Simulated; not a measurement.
Q: Coherent X-ray form factor from a spherical all-electron density. All-electron calculation, Dirac Kohn-Sham, BP86, spin-unpolarised, spherical densities, finite nucleus; Fermi nuclear charge, rms radius of each element as measured or else 0.836 A^(1/3) + 0.57 fm. Program: a radial shooting solver on a logarithmic mesh with Libxc functionals.

sin(theta)/lambda (1/angstrom),f0 (electrons)
0.05,92.998
0.1,90.206
0.15,86.163
0.2,81.497
0.25,76.725
0.3,72.176
0.4,64.236
0.5,57.778
0.6,52.413
0.8,43.882
1,37.419
1.25,31.187
1.5,26.187
2,18.991

The species is in the configuration that NIST lists as its ground one. Which atom or ion scatters so?

A: The curium ion Cm2+, [Rn] 5f8. Extrapolating in s^2 from the first two rows gives f0(0) = 93.9, near the electron count 94; among species with that count, the fall with angle is slower the higher Z, and the table is that of Z = 96; from so few rows the species is fixed only to a neighbour or two.

Run time: the run behind this took 0.26 s of wall time on one thread of Arm Neoverse N1. The host was shared with other jobs.
